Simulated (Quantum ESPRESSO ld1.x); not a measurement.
Problem. Species: the neptunium ion Np68+. Configuration: [Ar] 3d7. All-electron calculation, Dirac Kohn-Sham, LDA (Slater exchange, Perdew-Zunger correlation), spin-unpolarised, spherical densities, point nucleus; open shells are shared between the two j in proportion to 2j + 1. Program: ld1.x of Quantum ESPRESSO 7.5. Some entries of the table are withheld. Estimate them.

| orbital | occ. | eigenvalue (hartree) | <r> (bohr) |
|---|---|---|---|
| 1s1/2 | 2 | -4548.75 | 0.01342 |
| 2s1/2 | 2 | -995.481 | 0.05536 |
| 2p1/2 | 2 | -967.797 | 0.04476 |
| 2p3/2 | 4 | -818.100 | 0.05500 |
| 3s1/2 | 2 | -369.436 | 0.1403 |
| 3p1/2 | 2 | (1) | 0.1312 |
| 3p3/2 | 4 | (2) | 0.1478 |
| 3d3/2 | 2.8 | -303.615 | 0.1265 |
| 3d5/2 | 4.2 | -295.800 | 0.1313 |
| 4s1/2 | 0 | -188.270 | 0.2718 |
| 4p1/2 | 0 | -183.209 | (3) |
| 4p3/2 | 0 | -169.341 | (4) |

Solution. 
(1) 3p1/2 eigenvalue (hartree): -357.817
(2) 3p3/2 eigenvalue (hartree): -320.413
(3) 4p1/2 <r> (bohr): 0.2653
(4) 4p3/2 <r> (bohr): 0.2880

Run time: the run behind this took 1 s (wall time) on one thread (processor not recorded).
